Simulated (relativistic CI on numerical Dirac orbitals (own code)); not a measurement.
# Energy levels of Ts39+

These numbers are calculated, not measured: Dirac-Coulomb-Breit CI, separate exchange-only KLI orbitals for each configuration, QED by a radiative potential, unscaled Slater integrals (own radial code, finite nucleus).

CI space (outside the closed core [Kr] 4d10 4f14): 5s2.5p6.5d10, 5s2.5p6.5d9.5f, 5s2.5p6.5d9.6s, 5s2.5p6.5d9.5g, 5s2.5p5.5d10.5f, 5s2.5p6.5d9.6p, 5s2.5p5.5d10.5g, 5s.5p6.5d10.5f. Double excitations out of closed p, d and f shells are left out; levels of such configurations are missing from the list, as are those of other unlisted configurations, and high levels can miss mixing partners.

```
No.    Configuration  Term  J  E (10³ cm⁻¹)    %     Next component (%)  Lifetime (s)
  1     5s2.5p6.5d10    1S  0           0.0  100                                     
  2   5s2.5p6.5d9.5f   3P°  0        1764.2  100                                     
  3   5s2.5p6.5d9.5f   3P°  1        1790.0   72                 28 3D°      1.38e-09
  4   5s2.5p6.5d9.5f   3H°  5        1816.6   55                 41 1H°              
  5   5s2.5p6.5d9.5f   3D°  2        1822.0   53                 26 3F°      2.79e-04
  6   5s2.5p6.5d9.5f   3F°  3        1841.9   56                 18 3D°      2.91e-03
  7   5s2.5p6.5d9.5f   3G°  4        1845.8   50                 25 1G°      7.77e-03
  8   5s2.5p6.5d9.5f   3H°  6        1903.9  100                             1.23e-04
  9   5s2.5p6.5d9.5f   1D°  2        1913.3   51                 32 3P°      4.71e-06
 10   5s2.5p6.5d9.5f   3F°  4        1940.9   65                 31 1G°      8.24e-05
 11   5s2.5p6.5d9.5f   3G°  5        1954.5   81                 17 1H°      6.16e-05
 12   5s2.5p6.5d9.5f   3D°  3        1962.7   46                 44 1F°      3.60e-05
 13   5s2.5p6.5d9.5f   3D°  1        2034.3   64                 26 3P°      1.11e-12
 14   5s2.5p6.5d9.5f   3H°  4        2200.5   82                 15 1G°      1.10e-06
 15   5s2.5p6.5d9.6s    3D  3        2210.2  100                             3.77e-07
 16   5s2.5p6.5d9.5f   3F°  2        2216.1   49                 40 1D°      1.05e-06
 17   5s2.5p6.5d9.6s    1D  2        2224.6   57                  43 3D      1.06e-08
 18   5s2.5p6.5d9.5f   3G°  3        2254.6   70                 25 1F°      1.00e-06
 19   5s2.5p6.5d9.5f   3P°  2        2292.9   43                 42 3D°      1.11e-06
 20   5s2.5p6.5d9.5f   3H°  5        2316.5   44                 42 1H°      9.77e-07
 21   5s2.5p6.5d9.5f   3F°  3        2337.1   39                 35 3D°      8.77e-07
 22   5s2.5p6.5d9.5f   3G°  4        2342.8   47                 29 1G°      1.02e-06
 23   5s2.5p6.5d9.5f   1P°  1        2515.9   89                  8 3D°      7.46e-14
 24   5s2.5p6.5d9.6s    3D  1        2604.1  100                             7.34e-08
 25   5s2.5p6.5d9.6s    3D  2        2613.1   57                  43 1D      6.50e-09
 26   5s2.5p6.5d9.6p   3P°  2        2696.9   50                 34 3D°      2.74e-11
 27   5s2.5p6.5d9.6p   3F°  3        2703.7   45                 33 1F°      2.71e-11
 28   5s2.5p6.5d9.6p   3F°  2        3090.7   76                 19 1D°      2.75e-11
 29   5s2.5p6.5d9.6p   3D°  1        3119.3   49                 32 1P°      2.24e-13
 30  5s2.5p5.5d10.5f    3D  1        3682.3   59   41 5s2.5p6.5d9.5g 3D      4.07e-12
 31  5s2.5p5.5d10.5f    3D  2        3733.1   39   34 5s2.5p6.5d9.5g 3D      2.83e-12
 32   5s2.5p6.5d9.6p   3F°  4        3777.0  100                             8.80e-13
 33   5s2.5p6.5d9.6p   1D°  2        3786.7   47                 41 3P°      8.84e-13
 34   5s2.5p6.5d9.6p   1P°  1        3788.8   59                 33 3P°      2.18e-13
 35  5s2.5p5.5d10.5f    3F  3        3791.7   37   22 5s2.5p6.5d9.5g 3F      1.41e-12
 36  5s2.5p5.5d10.5f    3G  4        3797.3   45                  27 1G      6.92e-13
 37   5s2.5p6.5d9.6p   3D°  3        3801.5   71                 27 1F°      8.51e-13
 38   5s2.5p6.5d9.5g    1F  3        3826.6   29  28 5s2.5p5.5d10.5f 1F      1.78e-12
 39  5s2.5p5.5d10.5f    3G  5        3850.8   51   39 5s2.5p6.5d9.5g 3G      8.91e-13
 40   5s2.5p6.5d9.5g    3I  6        3867.3   54                  44 1I      5.60e-13
 41   5s2.5p6.5d9.5g    3I  7        3873.3  100                             6.25e-13
 42   5s2.5p6.5d9.5g    3F  4        3885.2   37  22 5s2.5p5.5d10.5f 1G      1.00e-12
 43   5s2.5p6.5d9.5g    1H  5        3902.5   45                  38 3H      5.44e-13
 44   5s2.5p6.5d9.5g    3H  6        3920.8   82                  15 1I      6.00e-13
 45   5s2.5p6.5d9.5g    1G  4        3926.1   32                  28 3G      3.94e-13
```

Energies count from the lowest computed level; ° marks odd parity; lifetimes are radiative, by E1, M1, E2, M2, E3 decay to levels of this space only; some are left blank where a channel outside the calculation adds to the decay or the decay crosses a small, uncertain gap.

The mean weight of the leading LS term, summed over parents, in these 45 levels is 62 %, and that of the leading jj configuration (from the same eigenvectors) 91 %, so jj coupling describes them better and the LS labels are nominal.

At this charge energies of transitions that change n are usually good to better than 1 %, and those within a shell (Δn = 0) to a few per cent.

LS names give the leading component of a level, which can be under half, so a name can repeat, a term be missing and a line seem to break the LS rules.

Timing: the run behind this took 1.1 s on one thread of Arm Neoverse N1. The host was shared with other jobs.
